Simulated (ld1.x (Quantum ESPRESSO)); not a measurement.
Building the ultrasoft potential for Ge (BP86, scalar-relativistic).

germanium (Ge), ultrasoft, made with ld1.x (Quantum ESPRESSO) 7.5 (BP86, scalar-relativistic). Core [Ne] 3s2, reference 3p6 3d10 4s2 4p2. Waves: 4s (bound): rcut 1.60, rcutus 1.80 bohr; 4s channel at 4.4 Ry: rcut 1.60, rcutus 1.80 bohr; 3p (bound): rcut 0.90, rcutus 1.00 bohr; 4p (bound): rcut 0.90, rcutus 1.00 bohr; 3d (bound): rcut 1.10, rcutus 1.15 bohr; 3d channel at -0.95 Ry: rcut 1.10, rcutus 1.15 bohr. Local part: all-electron potential smoothed inside 1.65 bohr (lloc = -2). Core correction: a·sin(br)/r model core, default radius (core density twice the valence density). Augmentation charge: PSQ, inside the norm-conserving radii.

All-electron outer shells of the reference configuration (BP86, scalar-relativistic, ld1.x):

```csv
shell,level (eV),outermost node (bohr),outermost maximum (bohr)
2p,-1199.17,–,0.14
3s,-168.57,0.26,0.54
3p,-115.71,0.23,0.54
3d,-29.44,–,0.50
4s,-11.88,0.77,1.73
4p,-4.03,0.82,2.22
```

(1) Estimate the cutoffs (Ry, on a coarse ladder) from which the occupation-weighted sum of valence levels, in a spherical-Bessel basis at the reference potential, stays within 10 and 1 mRy of its value at 400 Ry.

(2) What does a ghost test show?

(3) Is the overlap operator S = 1 + Σ q|β⟩⟨β| positive definite (Bessel basis up to 400 Ry)?

Answers

(1) 140 Ry and 230 Ry.

(2) No extra level below or beside the all-electron valence levels (s, p, d, f tested).

(3) Yes: its lowest eigenvalue is 0.20 (p channel).

Its largest configuration-test error is -1.5 meV (3p6 3d10 4s2 4p1). Test run stopped at test 2 of 7 (negative rho).

The run behind this needed 1.8 s (wall time) on one thread (processor not recorded).
